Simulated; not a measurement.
Reactions of CH6BFOSi, SMILES `BO[SiH](C)F`.

Gas-phase electronic energies from the program, PBE0-D4/def2-TZVP geometries. CBS: MP2 limit from def2 TZ/QZ plus the TZ coupled-cluster correction, frozen cores. This one scheme is used for every species. DFT in def2-TZVPP. For Se, Ti outer-core shells are correlated without core-valence functions, which leaves a few kJ/mol of doubt a bond. Scalar relativity is left out up to krypton. Each species was taken in one conformer, which may not be the lowest.

| reaction | ωB97M-V (kcal/mol) | CCSD(T)/CBS(def2) (kcal/mol) |
| --- | --- | --- |
| `BO[SiH](C)F` + `OC[SeH]` → `BO[SiH2]F` + `C[Se]CO` | 12.8 | 11.7 |
| `BO[SiH](C)F` + `OCO[SiH3]` → `BOCO[SiH3]` + `C[SiH](O)F` | -2.7 | -2.7 |
| `BO[SiH](C)F` + `[SH][Ti]([Cl])([Cl])[Cl]` → `C[S][Ti]([Cl])([Cl])[Cl]` + `BO[SiH2]F` | 15.7 | 14.0 |
| `BO[SiH](C)F` + `BBO` → `BBO[SiH](C)F` + `BO` | -0.3 | -0.4 |
| `BO[SiH](C)F` + `CNC(C)F` → `CN[SiH](C)F` + `BOC(C)F` | 14.8 | 15.4 |
| `BO[SiH](C)F` + `[SiH3]Cl` → `C[SiH](F)[SiH2]Cl` + `BO` | 28.8 | 28.4 |
| `BO[SiH](C)F` → `FCOB[SiH3]` | 99.4 | 101.2 |
| `BO[SiH](C)F` + `C[Se][SiH2]Cl` → `B[Se][SiH2]Cl` + `CO[SiH](C)F` | 24.3 | 23.7 |
| `BO[SiH](C)F` + `C=CC(C)S` → `BO[SiH](F)C=C` + `CC(C)S` | 3.5 | 3.2 |
| `BO[SiH](C)F` + `C=C=C` → `C=C=C[SiH](C)F` + `BO` | 20.1 | 20.5 |

Largest T1 diagnostic: 0.026, for `[SH][Ti]([Cl])([Cl])[Cl]`, so its coupled-cluster energy is less sure.

Wall-clock times of runs on species here (5 to 13 atoms): PBE0-D4/def2-TZVPP single point (26 runs), 0.65 to 8.6 s each; CCSD(T)/def2-TZVPP single point (26 runs), 2.5 s to 18 min each. They ran on 2 to 8 threads of various AMD EPYC, Arm Neoverse and Intel Xeon processors (where recorded). Some hosts were shared with other jobs. The program was a development build.
